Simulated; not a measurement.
Values are calculated unless marked as measured or tabulated.
Ti4+, 18 electrons, occupied as [He] 2s2 2p5.75 3s2 3p6 3d0.25 (fractional occupations, a model configuration). Code: a radial shooting solver on a logarithmic mesh with Libxc functionals. Model: non-relativistic Kohn-Sham, BLYP, spin-unpolarised, spherical densities, point nucleus.

Radial electron density D(r) = 4 pi r^2 rho(r):

```
   r/bohr * D(r) (the largest magnitude, 27, reaches the edge; | marks zero)
  0.00229 |*
 0.002982 |*
 0.003852 | *
 0.005016 |   *
 0.006479 |     *
 0.008437 |        *
   0.0109 |            *
  0.01419 |                   *
  0.01833 |                           *
  0.02387 |                                    *
  0.03083 |                                            *
  0.04015 |                                                   *
  0.05186 |                                                    *
  0.06753 |                                                *
  0.08724 |                                         *
   0.1136 |                                      *
   0.1467 |                                           *
   0.1911 |                                                    *
   0.2468 |                                                      *
   0.3214 |                                          *
   0.4151 |                        *
   0.5406 |               *
   0.6983 |                 *
   0.9093 |                   *
    1.175 |             *
    1.529 |     *
    1.976 |*
    2.572 *
    3.323 *
    4.327 *
```

D(r) has 3 maxima, at r = 0.0486, 0.226, 0.846 bohr, and minima at 0.110, 0.563 bohr, inside which lie 2.14, 10.13 electrons.

Cost: the run behind this took 0.07 s of wall time on one thread (processor not recorded).
